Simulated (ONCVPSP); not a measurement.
rhenium (Re): ONCV pseudisation with PBEsol, scalar-relativistic reference atom.

Input for ONCVPSP 4.0.1:

```
# ATOM AND REFERENCE CONFIGURATION
# atsym  z   nc   nv     iexc    psfile
  Re 75.00   12    2  -116133      upf
#
#   n    l    f
    1    0    2.00
    2    0    2.00
    2    1    6.00
    3    0    2.00
    3    1    6.00
    3    2   10.00
    4    0    2.00
    4    1    6.00
    4    2   10.00
    4    3   14.00
    5    0    2.00
    5    1    6.00
    5    2    5.00
    6    0    2.00
#
# PSEUDOPOTENTIAL AND OPTIMIZATION
# lmax
    3
#
#   l,   rc,      ep,       ncon, nbas, qcut
    0    2.25    0.00    3    6    2.40
    1    2.10    0.16    4    7    3.10
    2    1.85    0.00    4    8    5.40
    3    2.10    0.03    4    8    5.10
#
# LOCAL POTENTIAL
# lloc, lpopt,  rc(5),   dvloc0
    4    5    1.70    6.00
#
# VANDERBILT-KLEINMAN-BYLANDER PROJECTORs
# l, nproj, debl
    0    1    3.70
    1    2    2.50
    2    1    3.10
    3    3    1.80
#
# MODEL CORE CHARGE
# icmod, fcfact, rcfact
    0    0.00    0.00
#
# LOG DERIVATIVE ANALYSIS
# epsh1, epsh2, depsh
   -2.00    5.00    0.02
#
# OUTPUT GRID
# rlmax, drl
    6.00    0.01
#
# TEST CONFIGURATIONS
# ncnf
    4
# nvcnf
#   n    l    f
    2
    5    2    5.00
    6    0    1.00
#
    2
    5    2    5.00
    6    0    0.00
#
    2
    5    2    4.00
    6    0    0.00
#
    2
    5    2    6.00
    6    0    0.00
#
```

Command:

```bash
oncvpsp.x < Re.dat > Re.out
```

Output (shortened: citation, most of the input echo, consistency checks and plot data are left out):

```
[... start of the log left out ...]
Begin loop to  construct optimized pseudo wave functions
and semi-local pseudopoentials for all angular momenta

Calculating optimized projector #   1

 for l=   0

    Fraction of norm inside rc  0.231944
    Optimizing pswf for qcut=   2.40 a_B^-1,  ecut=   2.88 Ha
    Residual kinetic energy error=  3.19D-03 Ha

    Energy error per electron        Cutoff
         Ha          eV             Ha
         0.01000     0.27211        2.20
         0.00100     0.02721        5.05
         0.00010     0.00272       14.11
         0.00001     0.00027       21.31

   Wellstate for l =  1  n =  6
     eigenvalue =   0.1600
     asymptotic potential =   0.6600
     half-point radius =  3.8572

   Wellstate for l =  1  n =  8
     eigenvalue =   2.6600
     asymptotic potential =   3.1600
     half-point radius =  4.1812

Calculating optimized projector #   1

 for l=   1

    Fraction of norm inside rc  0.136096
    Optimizing pswf for qcut=   3.10 a_B^-1,  ecut=   4.81 Ha

optimize: ERROR ps0norm > uunorm, code will stop
```

The run stopped because the continuity conditions at rc already need more norm inside rc than the all-electron wave has, so norm conservation cannot be met.

The run took about 0.51 s on one core of a shared server CPU.
